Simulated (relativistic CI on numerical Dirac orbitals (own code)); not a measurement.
**Fr³³⁺: computed level list**

Calculated at this level of theory: Dirac-Coulomb-Breit CI, separate exchange-only KLI orbitals for each configuration, model QED (radiative potential, 1s self-energy scaled to tabulated hydrogen-like ionisation energies), unscaled Slater integrals (own radial code, finite nucleus).

CI space (outside the closed core [Ar] 3d10 4p6): 4s2 4d10 4f8, 4s2 4d9 4f9, 4s2 4d10 4f7 5s, 4s2 4d8 4f10, 4s2 4d10 4f6 5s2, 4s 4d10 4f9, 4s2 4d10 4f7 6s, 4d10 4f10, 4s2 4d10 4f7 7s, 4s 4d10 4f7 5s2. Levels of other configurations are missing.

The lowest level is 4s2 4d10 4f8 7F_6, with 48 % of that term; Hund's rules for 4s2 4d10 4f8 give 7F with J = 6, in agreement.

```
No.  Configuration  Term   J  E (cm⁻¹)   %  Next component (%)  jj configuration (%)
  1   4s2 4d10 4f8    7F   6       0.0  48               32 5G          4f7/2^2 (57)
  2   4s2 4d10 4f8    5D   4   15204.2  33               20 7F          4f7/2^2 (69)
  3   4s2 4d10 4f8    7F   5   40284.7  65               20 5G  4f5/2^5 4f7/2^3 (66)
  4   4s2 4d10 4f8    7F   2   41004.7  26               26 5D          4f7/2^2 (56)
  5   4s2 4d10 4f8    7F   3   52173.2  49               25 5D  4f5/2^5 4f7/2^3 (70)
  6   4s2 4d10 4f8    7F   0   60905.0  40               32 5D  4f5/2^5 4f7/2^3 (35)
  7   4s2 4d10 4f8    7F   6   65278.1  25               17 3K  4f5/2^5 4f7/2^3 (45)
  8   4s2 4d10 4f8    7F   1   65643.7  52               32 5D  4f5/2^5 4f7/2^3 (62)
  9   4s2 4d10 4f8    7F   4   84513.0  26               18 3H  4f5/2^5 4f7/2^3 (49)
 10   4s2 4d10 4f8    5L  10   92566.5  49               34 3M  4f5/2^5 4f7/2^3 (86)
 11   4s2 4d10 4f8    5H   7   95411.1  23               23 3I  4f5/2^5 4f7/2^3 (94)
 12   4s2 4d10 4f8    7F   4  101958.4  37               36 5D  4f5/2^4 4f7/2^4 (66)
 13   4s2 4d10 4f8    5H   5  103636.9  24               16 3H  4f5/2^5 4f7/2^3 (78)
 14   4s2 4d10 4f8    3K   8  106779.2  29               22 5L  4f5/2^5 4f7/2^3 (85)
 15   4s2 4d10 4f8    5G   3  109923.3  29               18 3F  4f5/2^5 4f7/2^3 (76)
 16   4s2 4d10 4f8    5L   9  111888.1  39               25 5K  4f5/2^5 4f7/2^3 (73)
 17   4s2 4d10 4f8    7F   2  112241.4  49               16 3P  4f5/2^4 4f7/2^4 (53)
 18   4s2 4d10 4f8    5H   6  116826.0  19               17 3H  4f5/2^5 4f7/2^3 (72)
 19   4s2 4d10 4f8    5G   5  119412.4  23               19 3G  4f5/2^5 4f7/2^3 (90)
 20   4s2 4d10 4f8    5G   2  120039.5  48               28 3F  4f5/2^5 4f7/2^3 (64)
 21   4s2 4d10 4f8    5I   7  129563.5  25               24 3I  4f5/2^5 4f7/2^3 (80)
 22   4s2 4d10 4f8    3H   6  130420.2  23               16 5L  4f5/2^4 4f7/2^4 (55)
 23   4s2 4d10 4f8    7F   0  132568.4  37               33 1S  4f5/2^4 4f7/2^4 (50)
 24   4s2 4d10 4f8    5F   4  135230.7  30               19 5G  4f5/2^5 4f7/2^3 (51)
 25   4s2 4d10 4f8    3G   5  137169.1  24               23 3H  4f5/2^5 4f7/2^3 (48)
 26   4s2 4d10 4f8    5D   3  137879.1  32               21 5F  4f5/2^5 4f7/2^3 (68)
 27   4s2 4d10 4f8    5P   2  142496.9  28               23 5D  4f5/2^5 4f7/2^3 (72)
 28   4s2 4d10 4f8    3H   4  146660.9  34               21 5H  4f5/2^5 4f7/2^3 (68)
 29   4s2 4d10 4f8    5H   7  146837.3  41               33 5L  4f5/2^4 4f7/2^4 (91)
 30   4s2 4d10 4f8    5G   6  149496.7  33               26 5H  4f5/2^5 4f7/2^3 (62)
 31   4s2 4d10 4f8    3K   8  151288.8  30               23 5K  4f5/2^5 4f7/2^3 (58)
 32   4s2 4d10 4f8    3P   2  151353.0  28               26 5F  4f5/2^4 4f7/2^4 (44)
 33   4s2 4d10 4f8    5F   1  154362.5  43               30 3D  4f5/2^5 4f7/2^3 (54)
 34   4s2 4d10 4f8    5L   8  156314.1  34               24 5I  4f5/2^4 4f7/2^4 (76)
 35   4s2 4d10 4f8    3G   5  159228.8  19               17 5G  4f5/2^5 4f7/2^3 (55)
 36   4s2 4d10 4f8    5L  10  159391.8  33               29 3O  4f5/2^4 4f7/2^4 (83)
 37   4s2 4d10 4f8    5L   9  159511.1  40               20 5K  4f5/2^4 4f7/2^4 (72)
 38   4s2 4d10 4f8    5G   4  160753.4  29               22 5I  4f5/2^4 4f7/2^4 (76)
 39   4s2 4d10 4f8    5H   6  163384.7  45               16 3I  4f5/2^4 4f7/2^4 (77)
 40   4s2 4d10 4f8    3D   3  163796.6  26               16 5D  4f5/2^4 4f7/2^4 (45)
 41   4s2 4d10 4f8    5I   5  168244.9  25               23 5G  4f5/2^4 4f7/2^4 (83)
 42   4s2 4d10 4f8    5H   3  172614.1  46               14 3F  4f5/2^4 4f7/2^4 (71)
 43   4s2 4d10 4f8    5D   4  172924.2  23               21 5G  4f5/2^4 4f7/2^4 (67)
 44   4s2 4d10 4f8    5D   3  175898.4  46               17 5G  4f5/2^3 4f7/2^5 (65)
 45   4s2 4d10 4f8    5I   7  176758.1  33               29 5H  4f5/2^5 4f7/2^3 (52)
```

Energies count from the lowest computed level. Filled j subshells are mostly left out of the jj labels.

The mean weight of the leading LS term, summed over parents, in these 45 levels is 34 %, and that of the leading jj configuration (from the same eigenvectors) 66 %, so jj coupling describes them better and the LS labels are nominal.

At this charge energies of transitions that change n are usually good to better than 1 %, and those within a shell (Δn = 0) to a few per cent. Terms inside the open d or f shell come out 10 to 20 % too wide with unscaled integrals.

LS names give the leading component of a level, which can be under half, so a name can repeat, a term be missing and a line seem to break the LS rules.

The run behind this needed 29 s of wall time on one thread (processor not recorded).
